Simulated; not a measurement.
Spin states of IrH3, started trigonal planar. Each multiplicity (1, 5) was relaxed separately, from its own PBE0/def2-TZVP with def2 ECPs geometry; that of the singlet:

```xyz
4

Ir     0.0098     0.0272     0.6688
H      1.2416    -0.0165    -0.2410
H     -0.6199     1.0720    -0.2579
H     -0.6317    -1.0828    -0.1699
```

Charge 0. Energies are electronic, without zero-point terms. Runs at multiplicity 3 are not shown (unconverged, doubtful or too high), so this orders the listed states alone. The multiplicity alone is fixed; the spatial state is the one that the search reached.

Problem. Give the order of the spin states from CCSD(T)/def2-TZVP with def2 ECPs (unrestricted).

Solution. Singlet < quintet. The singlet lies lowest; the quintet follows 80.3 kcal/mol above it.

| state | ΔE (kcal/mol) | <S²> of the reference | point group | bonding | Hessian |
|---|---|---|---|---|---|
| singlet | 0.0 | 0.00 | C3v | same bonds, pyramidal, angles summing to 269° | minimum |
| quintet | 80.3 | 6.01 | C2v | same bonds, trigonal planar | minimum |

- singlet: distances Ir1–H2 1.536 Å, Ir1–H3 1.536 Å, Ir1–H4 1.536 Å; angles at Ir1 90, 90, 90°.
- quintet: distances Ir1–H2 1.667 Å, Ir1–H3 1.666 Å, Ir1–H4 1.637 Å; angles at Ir1 114, 123, 123°.

Frozen orbitals beyond the core potentials: 0. Spin–orbit coupling is left out, which matters for heavy atoms.
